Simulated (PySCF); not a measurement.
3,4-difluoro-2H-oxete (C3H2F2O), SMILES C1(F)COC=1F.

Geometry optimised at B3LYP-D3(BJ)/def2-SVP.

Two levels are set side by side: TDDFT-PBE/def2-SVPD (PySCF) and TDDFT-M06-2X/def2-SVPD (PySCF). Vertical, same geometry. The lowest singlet is HOMO→LUMO 99 % with PBE and HOMO→LUMO 76 %, HOMO→LUMO+2 14 % with the other functional; states are paired by order. Differences are taken from unrounded values.

```tsv
quantity	TDDFT-M06-2X
lowest singlet excitation (eV)	5.89
lowest triplet excitation (TDA) (eV)	4.70
first bright state (f over 0.05) (eV)	7.17
its oscillator strength	0.12
```

**Question.** What does TDDFT-PBE give, and how far is it from TDDFT-M06-2X? (The exact figures need the calculation; the answer reports its results.)

**Answer.** 
| quantity | TDDFT-PBE | TDDFT-PBE minus TDDFT-M06-2X |
|---|---|---|
| lowest singlet excitation (eV) | 5.30 | -0.59 |
| lowest triplet excitation (TDA) (eV) | 4.46 | -0.25 |
| first bright state (f over 0.05) (eV) | 6.51 | -0.66 |
| its oscillator strength | 0.05 | -0.07 |

Functionals without exact exchange tend to place singlet excitations lower, as here. Differences between two approximate levels are no errors against the true value.

Rough cost on one machine, each run with all the roots and properties that it gave: TDDFT-M06-2X against TDDFT-PBE about 10 times.
